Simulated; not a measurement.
A set of 12 reactions (substitution), with CCSD(T)/CBS values in kJ/mol:

```
                                                               reaction     ΔE
           `O[C@H](S)[C@@H]1CO1` + `O[SiH3]` → `OC(S)O[SiH3]` + `C1CO1`   48.0
                          `CCCO[SiH3]` + `C#CO` → `C#COCC` + `CO[SiH3]`   40.2
                             `NCN` + `[AlH2][SH]` → `NC[S][AlH2]` + NH₃   -4.5
                     `C=C(C)CN` + `[SH][GeH3]` → `NC[S][GeH3]` + `C=CC`   15.6
     `CCCO[SiH3]` + `[CH3][GeH2][SH]` → `C[S][GeH2][CH3]` + `CCO[SiH3]`   12.8
            `BN([SiH3])[SiH2]C` + `CNCS` → `CNCSC` + `BN([SiH3])[SiH3]`   46.6
     `B[CH2][SnH2][F]` + `B[NH][AlH2]` → `BC[N](B)[AlH2]` + `[F][SnH3]`  109.1
     `O[C@@H](F)[Si@H](O)F` + `O[SiH2]O` → `O[SiH2]OC(O)F` + `O[SiH2]F`    0.4
            `CBC=O` + `O[SiH2]N[SiH2]Cl` → `CO[SiH2]N[SiH2]Cl` + `BC=O`  108.8
`C=CO[SiH2][SiH3]` + `O=CN[SiH3]` → `C=CN([SiH3])C=O` + `O[SiH2][SiH3]`  -20.0
                                 `CCCO[SiH3]` + HI → `[SiH3]OCI` + `CC`    6.3
                            `CB(C)O` + `C=C(O)Cl` → `C=C(Cl)OC` + `CBO`   89.6
```

Calculated with an electronic-structure code (gas phase, PBE0-D4/def2-TZVP geometries, no zero-point term in ΔE). CCSD(T)/CBS adds triple-zeta CCSD(T) − MP2 to the extrapolated MP2 energy (def2 sets, frozen cores). This one scheme is used for every species. Functionals use def2-TZVPP. B3LYP here is the variant with VWN-RPA as its local correlation; programs differ in this. def2 core potentials past Kr. For Ge, I, Sn outer-core shells are correlated without core-valence functions, which leaves a few kJ/mol of doubt a bond. Scalar relativity is left out up to krypton. One conformer a species, not always the lowest.

(1) Give the mean, mean absolute and largest difference (level minus CCSD(T)/CBS, kJ/mol) for: B3LYP-D4, B2PLYP, PBE, PBE0, HF/def2-TZVPP, MP2/def2-TZVPP, SCS-MP2/def2-TZVPP, CCSD/def2-TZVPP, CCSD(T)/def2-TZVPP, HF/def2-QZVPP, MP2/def2-QZVPP, HF/CBS(def2), MP2/CBS(def2), CCSD/CBS(def2). (Best estimate.)

The largest T1 diagnostic in the set is 0.021, for `BC=O` (customary mark 0.02).

CCSD(T)/CBS is a level of theory with its own doubt, and the functionals carry their triple-zeta basis error, so these figures describe this set and don't rank the functionals.

Results:

(1) Computed: 
```tsv
level	mean	mean absolute	largest
B3LYP-D4	-4.1	5.5	-12.7
B2PLYP	-1.4	3.4	-6.4
PBE	-2.6	4.5	-9.3
PBE0	-0.2	3.2	-9.1
HF/def2-TZVPP	-0.5	11.5	-23.8
MP2/def2-TZVPP	0.4	1.8	4.9
SCS-MP2/def2-TZVPP	-1.1	2.8	-6.5
CCSD/def2-TZVPP	1.3	4.2	10.4
CCSD(T)/def2-TZVPP	-0.1	3.2	6.2
HF/def2-QZVPP	-0.5	11.7	-23.7
MP2/def2-QZVPP	0.4	2.6	5.7
HF/CBS(def2)	-0.5	11.7	-23.7
MP2/CBS(def2)	0.5	3.8	7.9
CCSD/CBS(def2)	1.4	1.9	4.2
```

Wall times of runs on species here (2 to 15 atoms): PBE0-D4/def2-TZVPP single point (46 runs), 0.35 to 7 s each on 2 to 4 threads, plus one NVIDIA H100 GPU for 2 of the runs; MP2/def2-QZVPP single point (40 runs), 3.6 to 47 s each on 2 to 4 threads, plus one NVIDIA H100 GPU for 2 of the runs; CCSD(T)/def2-QZVPP single point (6 runs), 2.6 s to 4.8 min each on 2 to 4 threads, plus one NVIDIA H100 GPU for one of the runs; PBE0-D4/def2-TZVP vibrational analysis (34 runs), 3.6 s to 5.1 min each on 2 to 4 threads, plus one NVIDIA H100 GPU for one of the runs. They ran on various AMD EPYC, Arm Neoverse and Intel Xeon processors (where recorded). Some hosts and some GPUs were shared with other jobs. The program was a development build.
